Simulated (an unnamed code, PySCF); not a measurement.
C2H6F2OSi. Atoms are numbered in the order given.

```xyz
12

C      2.2846    -0.2547     0.2988
O      1.0660    -0.3480    -0.4469
C     -0.0605     0.0771     0.1708
F      0.0656     1.3929     0.5600
F     -0.2597    -0.6126     1.3470
Si    -1.5779    -0.1360    -0.9995
H      2.2313    -0.8678     1.2110
H      3.0754    -0.6357    -0.3584
H      2.4971     0.7906     0.5692
H     -2.7832     0.3454    -0.2743
H     -1.7114    -1.5774    -1.3364
H     -1.3445     0.6758    -2.2224
```

Geometry optimised at B3LYP-D3(BJ)/def2-SVP. This is a generated structure with no PubChem entry under its InChIKey; it may be hypothetical. Other conformers were not sampled.

Vertical ionisation energy (IE) and electron affinity (EA) in eV. Rows of orbital energies are one-electron estimates. Where ΔSCF, EOM or ADC give a negative EA the extra electron is unbound and the value depends on the basis.

```json
[
 {"level": "−ε(HOMO), −ε(LUMO), r2SCAN/def2-TZVP (PySCF)", "IE": "7.66", "EA": "-0.07"},
 {"level": "−ε(HOMO), −ε(LUMO), PBE/def2-TZVP (PySCF)", "IE": "7.29", "EA": "0.36"},
 {"level": "ΔSCF, PBE0/def2-SVPD (unnamed code), final states of multiplicity 2 and 2", "IE": "11.24", "EA": "-1.61"},
 {"level": "ΔSCF, PBE/def2-SVPD (unnamed code), final states of multiplicity 2 and 2", "IE": "10.67", "EA": "-1.39"}
]
```

### Question
What vertical singlet–triplet gap does ΔSCF give with PBE0/def2-SVPD (unnamed code) and with PBE/def2-SVPD (unnamed code)? (The exact figures need the calculation; the answer reports its results.)

### Answer
7.91 and 7.39 eV (triplet above singlet where positive).
